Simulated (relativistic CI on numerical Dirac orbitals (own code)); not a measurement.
**Fr XLVI: computed level list**

Computed by Dirac-Coulomb-Breit CI, orbitals from a KLI potential per configuration, model QED, unscaled Slater integrals (own radial code, finite nucleus).

Configuration list (outside the closed core [Ar] 3d10): 4s²4p⁶4d⁶, 4s²4p⁶4d⁵4f, 4s²4p⁵4d⁷, 4s4p⁶4d⁷, 4s²4p⁵4d⁶4f, 4s4p⁶4d⁶4f, 4s²4p⁶4d⁵5s, 4s²4p⁶4d⁴4f5s, 4s²4p⁶4d⁵5d, 4s4p⁶4d⁶5s, 4s²4p⁶4d⁵6s, 4p⁶4d⁸, 4p⁵4d⁹, 4p⁵4d⁸4f, 4s²4p⁶4d⁴5s², 4s²4p⁶4d³4f5s², 4s²4p⁵4d⁴4f5s², 4s4p⁶4d⁴4f5s². Double excitations out of closed p, d and f shells are left out; levels of such configurations are missing from the list, as are those of other unlisted configurations, and high levels can miss mixing partners.

The lowest level is 4s²4p⁶4d⁶ ³F4, with 41 % of that term; Hund's rules for 4s²4p⁶4d⁶ give ⁵D with J = 4, of which the calculation keeps J, while another term leads.

```tsv
No.	Configuration	Term	J	E (cm⁻¹)	%	Landé g	Lifetime (s)
1	4s²4p⁶4d⁶	³F	4	0	41	1.236	
2	4s²4p⁶4d⁶	³P	2	33086	38	1.256	7.38e+01
3	4s²4p⁶4d⁶	³P	0	116909	55		1.94e-01
4	4s²4p⁶4d⁶	⁵D	3	305707	60	1.339	1.37e-06
5	4s²4p⁶4d⁶	⁵D	4	310731	45	1.183	1.52e-06
6	4s²4p⁶4d⁶	⁵D	1	327964	45	1.257	1.21e-06
7	4s²4p⁶4d⁶	³G	5	344976	61	1.129	6.80e-06
8	4s²4p⁶4d⁶	³H	6	345321	65	1.102	2.22e-02
9	4s²4p⁶4d⁶	³F	2	375441	47	0.987	2.30e-06
10	4s²4p⁶4d⁶	³D	3	382396	31	1.062	3.54e-06
11	4s²4p⁶4d⁶	³P	0	418741	63		8.00e-05
12	4s²4p⁶4d⁶	³P	1	440957	68	1.238	3.11e-06
13	4s²4p⁶4d⁶	¹G	4	442244	45	1.050	5.39e-05
14	4s²4p⁶4d⁶	³D	2	445664	30	1.125	1.13e-05
15	4s²4p⁶4d⁶	³F	3	449865	57	1.062	4.90e-06
16	4s²4p⁶4d⁶	⁵D	2	638377	64	1.435	6.30e-07
17	4s²4p⁶4d⁶	⁵D	0	653001	64		5.65e-07
18	4s²4p⁶4d⁶	³H	4	664426	41	1.103	7.84e-07
19	4s²4p⁶4d⁶	⁵D	3	676465	32	1.203	8.41e-07
20	4s²4p⁶4d⁶	³H	5	682103	61	1.092	1.37e-06
21	4s²4p⁶4d⁶	¹I	6	696947	65	1.052	2.27e-06
22	4s²4p⁶4d⁶	³F	3	710822	43	0.980	1.23e-06
23	4s²4p⁶4d⁶	³D	1	718848	50	0.987	9.97e-07
24	4s²4p⁶4d⁶	¹G	4	730153	50	1.043	1.59e-06
25	4s²4p⁶4d⁶	³F	2	735328	35	1.047	1.39e-06
26	4s²4p⁶4d⁶	³F	2	788425	65	0.897	8.78e-07
27	4s²4p⁶4d⁶	³F	4	804265	62	1.159	1.40e-06
28	4s²4p⁶4d⁶	¹D	2	878594	76	1.023	1.53e-06
29	4s²4p⁶4d⁶	¹S	0	956805	79		1.07e-06
30	4s²4p⁶4d⁶	³P	1	1003443	60	1.495	3.75e-07
31	4s²4p⁶4d⁶	¹G	4	1056366	37	1.032	5.50e-07
32	4s²4p⁶4d⁶	³P	2	1080403	30	1.179	5.77e-07
33	4s²4p⁶4d⁶	³F	3	1088148	37	1.066	6.17e-07
34	4s²4p⁶4d⁶	³P	0	1398563	60		2.96e-07
35	4s²4p⁶4d⁵4f	³H°	4	2043399	17	1.074	3.58e-10
36	4s²4p⁵4d⁷	⁵G°	6	2046423	62	1.260	9.56e-11
37	4s²4p⁶4d⁵4f	³F°	3	2053181	16	1.095	2.03e-10
38	4s²4p⁵4d⁷	³G°	5	2068824	39	1.234	3.34e-11
39	4s²4p⁶4d⁵4f	³F°	2	2075240	20	1.080	5.22e-10
40	4s²4p⁵4d⁷	³D°	3	2082664	43	1.246	4.80e-11
41	4s²4p⁵4d⁷	³P°	0	2086978	56		9.94e-11
42	4s²4p⁶4d⁵4f	⁵D°	1	2089758	23	1.150	1.11e-10
43	4s²4p⁶4d⁵4f	³H°	5	2097658	17	1.095	1.43e-10
44	4s²4p⁵4d⁷	³P°	2	2106021	23	1.200	2.36e-11
45	4s²4p⁶4d⁵4f	⁵D°	0	2114646	40		1.06e-09
46	4s²4p⁵4d⁷	³F°	4	2124299	26	1.206	2.81e-11
47	4s²4p⁵4d⁷	³P°	2	2171286	33	1.241	6.77e-11
48	4s²4p⁵4d⁷	³F°	4	2174708	42	1.230	4.17e-11
49	4s²4p⁶4d⁵4f	⁵G°	6	2192472	29	1.217	3.90e-09
50	4s²4p⁵4d⁷	³D°	3	2207586	24	1.303	3.85e-12
51	4s²4p⁶4d⁵4f	³F°	4	2216819	15	1.218	4.18e-12
52	4s²4p⁵4d⁷	³D°	3	2223865	43	1.232	4.06e-11
53	4s²4p⁵4d⁷	³P°	1	2238786	19	1.355	3.64e-12
54	4s²4p⁶4d⁵4f	³G°	5	2250948	17	1.109	5.04e-12
55	4s²4p⁵4d⁷	³D°	1	2259702	21	1.109	3.45e-11
56	4s²4p⁶4d⁵4f	³D°	2	2259886	17	1.202	5.29e-12
57	4s²4p⁶4d⁵4f	³G°	3	2261219	19	1.098	4.88e-12
58	4s²4p⁶4d⁵4f	³D°	1	2336156	27	0.790	5.75e-12
59	4s²4p⁶4d⁵4f	⁵F°	4	2339329	19	1.071	9.63e-10
60	4s²4p⁶4d⁵4f	⁷F°	3	2343311	19	1.110	1.97e-10
61	4s²4p⁶4d⁵4f	⁷F°	2	2353694	19	1.095	3.94e-11
62	4s²4p⁶4d⁵4f	³P°	0	2355582	31		1.43e-10
63	4s²4p⁶4d⁵4f	⁵I°	5	2366826	27	1.035	3.78e-10
64	4s²4p⁶4d⁵4f	³D°	1	2368050	29	0.938	1.49e-11
65	4s²4p⁶4d⁵4f	³K°	6	2370547	26	1.010	1.69e-09
66	4s²4p⁵4d⁷	⁵G°	5	2375706	15	1.139	2.26e-10
67	4s²4p⁵4d⁷	⁵G°	5	2376944	40	1.194	5.50e-11
68	4s²4p⁶4d⁵4f	⁵G°	3	2380128	22	0.953	3.70e-11
69	4s²4p⁶4d⁵4f	³G°	4	2383282	18	1.103	1.52e-10
70	4s²4p⁶4d⁵4f	⁵G°	2	2384249	44	0.749	2.31e-10
```

Energies count from the lowest computed level; ° marks odd parity; lifetimes are radiative, by E1, M1, E2, M2, E3 decay to levels of this space only.

The mean weight of the leading LS term, summed over parents, in these 70 levels is 39 %, and that of the leading jj configuration (from the same eigenvectors) 86 %, so jj coupling describes them better and the LS labels are nominal.

At this charge energies of transitions that change n are usually good to better than 1 %, and those within a shell (Δn = 0) to a few per cent.

LS names give the leading component of a level, which can be under half, so a name can repeat, a term be missing and a line seem to break the LS rules.

Cost: the run behind this took 10 s (wall time) on one thread of Arm Neoverse V2. The host was shared with other jobs, which can slow a run.
